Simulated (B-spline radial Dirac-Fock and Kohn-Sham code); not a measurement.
## Cf³⁺: non-radiative channels of the 2p1/2 vacancy

System: Cf³⁺, [Rn] 5f9, inside a Watson sphere of charge -3 and radius 2.2 Å (a model of the Madelung potential; inside it an electron's potential energy is raised by 19.6 eV).

Input file task.json (cfg lists n, l and occupation; rrms is the nuclear radius in fm):

```json
{"items": [{
  "Z": 98,
  "q": 3,
  "cfg": [[1, 0, 2], [2, 0, 2], [2, 1, 6], [3, 0, 2], [3, 1, 6], [3, 2, 10], [4, 0, 2], [4, 1, 6], [4, 2, 10], [4, 3, 14], [5, 0, 2], [5, 1, 6], [5, 2, 10], [5, 3, 9], [6, 0, 2], [6, 1, 6]],
  "A": 251,
  "rrms": 5.8435,
  "watson": [-3, 2.2],
  "do": ["binding", "quiet", "decay"],
  "holes": ["K", "L1", "L2", "L3", "M1", "M2", "M3", "M4", "M5", "N1", "N2", "N3", "N4", "N5", "N6", "N7"]
}]}
```

Launch: `python xray_run.py task.json out`

These are calculated numbers from an atomic code on a B-spline grid; the model is independent-particle rates on relativistic LDA orbitals of the hole state (multipoles up to L = 3, Coulomb Auger matrix elements, transition energies from Dirac-Fock). Kinetic energies are configuration averages from the vacuum level; the two-hole energies are estimated from single-hole states.

| transition | kinetic energy (eV) | width (meV) | share (%) |
| --- | --- | --- | --- |
| L2-L3M4 | 547.4 | 1330 | 23.6 |
| L2-L3M5 | 797.8 | 290 | 5.1 |
| L2-L3N2 | 3491.2 | 265 | 4.7 |
| L2-L3N3 | 3833.7 | 50.5 | 0.9 |
| L2-L3N4 | 4132.0 | 271 | 4.8 |
| L2-L3N5 | 4195.5 | 62.6 | 1.1 |
| L2-L3O2 | 4813.3 | 62.2 | 1.1 |
| L2-L3O4 | 5019.9 | 56.5 | 1.0 |
| L2-M1M2 | 11876.4 | 158 | 2.8 |
| L2-M2M2 | 12265.8 | 155 | 2.7 |
| L2-M2M3 | 13513.3 | 361 | 6.4 |
| L2-M2M4 | 14153.4 | 156 | 2.8 |
| L2-M2M5 | 14379.8 | 219 | 3.9 |
| L2-M3M4 | 15379.5 | 179 | 3.2 |
| L2-M4M4 | 16007.5 | 123 | 2.2 |
| L2-M4M5 | 16244.7 | 491 | 8.7 |
| L2-M2N1 | 16860.9 | 44.0 | 0.8 |
| L2-M2N2 | 17053.9 | 68.8 | 1.2 |
| L2-M2N3 | 17389.7 | 94.4 | 1.7 |
| L2-M2N5 | 17750.5 | 56.6 | 1.0 |
| L2-M3N2 | 18279.8 | 62.7 | 1.1 |
| L2-M4N4 | 19559.1 | 52.2 | 0.9 |
| L2-M4N5 | 19618.3 | 116 | 2.1 |
| L2-M5N4 | 19794.0 | 84.8 | 1.5 |

Coster-Kronig rates are the weakest part of this model and often come out 1.5 to 2.5 times too large. The listed channels hold 85 % of the non-radiative rate. Summed by principal shells, of 5.64 eV in all: LMM 34.1 %, LLM 28.7 %, LMN 15.4 %, LLN 12.5 %, LMO 3.4 %, LLO 2.7 %.
